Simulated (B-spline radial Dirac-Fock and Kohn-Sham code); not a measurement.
**Magnetic form factor of the 5f shell of Pa⁺**

System: Pa⁺, [Rn] 5f2 7s2.

The run's input, task.json:

```json
{"items": [{
  "Z": 91,
  "q": 1,
  "cfg": [[1, 0, 2], [2, 0, 2], [2, 1, 6], [3, 0, 2], [3, 1, 6], [3, 2, 10], [4, 0, 2], [4, 1, 6], [4, 2, 10], [4, 3, 14], [5, 0, 2], [5, 1, 6], [5, 2, 10], [5, 3, 2], [6, 0, 2], [6, 1, 6], [7, 0, 2]],
  "A": 231,
  "rrms": 5.6995,
  "do": ["scatter"],
  "s": [0.0, 0.05, 0.1, 0.15, 0.2, 0.25, 0.3, 0.35, 0.4, 0.45, 0.5, 0.6, 0.7, 0.8, 0.9, 1.0, 1.1, 1.2, 1.4, 1.6, 1.8, 2.0, 2.5, 3.0, 3.5, 4.0, 5.0, 6.0],
  "pz": [0, 0.1, 0.15, 0.21, 0.31, 0.45, 0.66, 0.96, 1.4, 2.0, 3.0, 4.3, 6.3, 9.2, 13.0, 20.0, 28.0, 41.0, 60.0, 88.0, 130.0],
  "hv_scatter": [1000, 5000, 10000, 17479.3, 50000, 100000, 200000, 500000]
}]}
```

Command: `python xray_run.py task.json out`

Calculated with a radial atomic solver, using relativistic Hartree-Fock (Dirac-Fock) wave functions, averaged over the configuration. ⟨j_K⟩ is the integral of the 5f radial density with the spherical Bessel function j_K(4πsr), s = sin θ/λ.

Hund's rules give S = 1, L = 5, J = 4 for 5f2, so g = 0.800, and the dipole approximation is F = ⟨j0⟩ + C₂⟨j2⟩ with C₂ = (2 − g)/g = 1.500.

| s (Å⁻¹) | ⟨j0⟩ | ⟨j2⟩ | ⟨j4⟩ | ⟨j6⟩ | F (dipole) |
| --- | --- | --- | --- | --- | --- |
| 0 | 1.0000 | 0.0000 | 0.0000 | 0.0000 | 1.0000 |
| 0.05 | 0.9506 | 0.0195 | 0.0002 | 0.0000 | 0.9798 |
| 0.1 | 0.8197 | 0.0683 | 0.0027 | 0.0001 | 0.9222 |
| 0.15 | 0.6471 | 0.1253 | 0.0108 | 0.0008 | 0.8350 |
| 0.2 | 0.4714 | 0.1723 | 0.0250 | 0.0029 | 0.7299 |
| 0.25 | 0.3177 | 0.2005 | 0.0431 | 0.0072 | 0.6184 |
| 0.3 | 0.1962 | 0.2092 | 0.0619 | 0.0136 | 0.5100 |
| 0.35 | 0.1074 | 0.2023 | 0.0785 | 0.0216 | 0.4109 |
| 0.4 | 0.0471 | 0.1847 | 0.0912 | 0.0302 | 0.3242 |
| 0.45 | 0.0094 | 0.1612 | 0.0993 | 0.0387 | 0.2511 |
| 0.5 | -0.0117 | 0.1353 | 0.1030 | 0.0464 | 0.1912 |
| 0.6 | -0.0228 | 0.0858 | 0.0995 | 0.0577 | 0.1060 |
| 0.7 | -0.0145 | 0.0471 | 0.0864 | 0.0630 | 0.0561 |
| 0.8 | -0.0018 | 0.0210 | 0.0692 | 0.0628 | 0.0297 |
| 0.9 | 0.0090 | 0.0057 | 0.0518 | 0.0585 | 0.0176 |
| 1 | 0.0158 | -0.0016 | 0.0363 | 0.0517 | 0.0134 |
| 1.1 | 0.0189 | -0.0039 | 0.0237 | 0.0437 | 0.0131 |
| 1.2 | 0.0192 | -0.0032 | 0.0142 | 0.0356 | 0.0145 |
| 1.4 | 0.0150 | 0.0015 | 0.0031 | 0.0212 | 0.0173 |
| 1.6 | 0.0091 | 0.0059 | -0.0008 | 0.0108 | 0.0180 |

Radial moments of the shell: ⟨r²⟩ = 2.769, ⟨r⁴⟩ = 16.41, ⟨r⁶⟩ = 189.9 in powers of bohr.
